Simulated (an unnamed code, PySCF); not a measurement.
Pair of molecules: H2O (SMILES O) (first 3 atoms) with C3H6O (SMILES CC(C)=O); geometry from B3LYP-D3(BJ)/def2-TZVP.
(charge 0, multiplicity 1):
```
atom    x (Å)    y (Å)    z (Å)
----  -------  -------  -------
O     -0.7171   0.5854   0.4508
H     -0.6253  -0.0665   1.1680
H     -0.5881   0.0952  -0.3662
C      0.3189   1.2705   3.5420
C      0.1580  -0.2188   3.7104
C      0.5155  -0.7958   5.0572
O     -0.2458  -0.9318   2.8131
H      1.2638   1.6076   3.9726
H      0.2512   1.5538   2.4942
H     -0.4791   1.7714   4.0985
H      0.2118  -1.8382   5.1153
H      1.5970  -0.7241   5.2029
H      0.0495  -0.2195   5.8594
```

Counterpoise-corrected where a basis set is named; no monomer relaxation. Rows marked so take none.

Rows in 6-31G* carry no dispersion term and start afresh at each structure (6-31G* with six Cartesian d functions).

The values were computed with the unnamed code with Gaussian orbitals; PySCF for 6-31G* rows. Each number belongs to the level named beside it.

One of these levels gives -6.35 kcal/mol for the interaction energy. Name it.
(A) SVWN5/def2-TZVPPD
(B) B3LYP/6-31G* (no counterpoise)
(C) HF/6-31G* (no counterpoise)

C, HF/6-31G* (no counterpoise). The others give -10.66 (SVWN5/def2-TZVPPD), -8.37 (B3LYP/6-31G* (no counterpoise))
